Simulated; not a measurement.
Reactions of `[SiH3][SiH2][BH][GeH3]`.

Gas-phase electronic energies from the program, PBE0-D4/def2-TZVP geometries. CCSD(T)/CBS is the MP2 limit (def2-TZVPP, def2-QZVPP) plus CCSD(T) − MP2 in def2-TZVPP, frozen cores. This one scheme is used for every species, atoms too. Double bonds are as drawn, so ΔE can hold a change between cis and trans. DFT in def2-TZVPP. No spin–orbit coupling; open shells (•) take unrestricted orbitals. Spin–orbit coupling would lower the free atoms: a little for B, Si; clearly for Ge. For Ge outer-core shells are correlated without core-valence functions, so the limit isn't a true one: a few kJ/mol of doubt a bond, and 10 to 20 or more in all where bonds break to atoms. Scalar relativity is left out up to krypton. One conformer a species, not always the lowest.

| reaction | r2SCAN-D4 (kJ/mol) | PBE-D4 (kJ/mol) | CCSD(T)/CBS(def2) (kJ/mol) |
| --- | --- | --- | --- |
| `[SiH3][SiH2][BH][GeH3]` + `[AlH2][O]/C=N\[SiH3]` → `[AlH2][O]B[SiH2][SiH3]` + `[SiH3]/N=[CH]\[GeH3]` | -111 | -109 | -121 |
| `[SiH3][SiH2][BH][GeH3]` → B• + Ge• + 9 H• + 2 Si• | 3723 | 3672 | 3710 |
| `[SiH3][SiH2][BH][GeH3]` + HCl → `[SiH3][SiH2]BCl` + GeH₄ | -98 | -94 | -94 |
| `[SiH3][SiH2][BH][GeH3]` + `O=CB(O)O` → `O[SiH2][BH][GeH3]` + `O=CB(O)[SiH3]` | 100 | 102 | 90 |
| `[SiH3][SiH2][BH][GeH3]` + `OBF` → `FB[O][GeH3]` + `B[SiH2][SiH3]` | -17 | -5 | -18 |
| `[SiH3][SiH2][BH][GeH3]` + CH₃OH → `COB[SiH2][SiH3]` + GeH₄ | -149 | -143 | -145 |

Largest T1 diagnostic: 0.016, for `O=CB(O)[SiH3]`.

Wall times of runs on species here (2 to 14 atoms): PBE-D4/def2-TZVPP single point (15 runs), 0.25 to 4.9 s each; PBE0-D4/def2-TZVP vibrational analysis (12 runs), 1.5 s to 4.3 min each. They ran on 2 to 4 threads of various AMD EPYC, Arm Neoverse and Intel Xeon processors (where recorded). Some hosts were shared, so the times are rough. The program was a development build.
